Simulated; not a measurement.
# Four-centre ligand exchange

Start structure (GeH6Se, singlet), relaxed at PBE0-D4/def2-TZVP:

```xyz
8
angstrom
Ge -1.0162 0.6426 -0.8539
H 0.1100 -0.1790 -1.4955
H -1.9348 -0.2788 -0.0435
H -0.4139 1.7169 0.0601
H -1.8316 1.3253 -1.9647
H 1.6323 -2.0120 0.8547
Se 1.2435 -1.1114 1.9453
H 2.2106 -0.1036 1.4976
```

The step: GeH₄ + H₂Se → GeH₄Se ([GeH3][SeH]) + H₂; bonds formed: Ge1–Se7, H2–H6; bonds broken: Ge1–H2, H6–Se7. Program: an electronic-structure code. Basis: def2-TZVPP and def2-QZVPP. Cores are frozen in the correlated methods. Filled d shells of the heavier atoms are correlated. The def2 sets are not built for correlating such inner shells, so the correlated values are less sure here. Extrapolation: Hartree–Fock as exp(−7.88 √X), correlation as X^−2.97. Energies below are by CCSD(T) at an estimated basis limit (MP2 extrapolated from triple and quadruple zeta, plus CCSD(T) − MP2 in triple zeta).

**Question.** What are the electronic barrier and the energy of the step, from the start structure to the end structure? (Judge from chemistry; the value comes from the calculation.)

**Answer.** By the calculation: Barrier 54.05 kcal/mol; step energy -8.02 kcal/mol (downhill); reverse barrier, their difference, 62.07 kcal/mol. Barrier and step energy count from the start structure, the reverse barrier from the end structure.

The saddle point: One imaginary mode of 1350i cm⁻¹.
```json
{"pair": "Ge1–Se7", "start (Å)": "4.00", "saddle (Å)": "2.83", "end (Å)": "2.36"}
{"pair": "H2–H6", "start (Å)": "3.35", "saddle (Å)": "0.95", "end (Å)": "0.75"}
{"pair": "Ge1–H2", "start (Å)": "1.53", "saddle (Å)": "1.83", "end (Å)": "4.00"}
{"pair": "H6–Se7", "start (Å)": "1.47", "saddle (Å)": "1.86", "end (Å)": "3.26"}
```

Zero-point energy (harmonic, PBE0-D4): ZPE is 27.78 kcal/mol at the start and 26.89 kcal/mol at the saddle, so the barrier goes from 54.05 to 53.16 kcal/mol.

The T1 diagnostic stays at or below 0.014.

Labels in which every atom is bracketed show which atoms are joined, not bond orders.

For scale, one of the runs: CCSD(T)/def2-TZVPP, 180 basis functions, launched by `dft run in.yaml --threads 4 --pin off --events-out ev --progress --plain --max-ram 9574MiB`. Hardware: 4 CPU threads of an Arm Neoverse V1, shared host. Wall time 45 s; peak host memory 1.7 GiB.
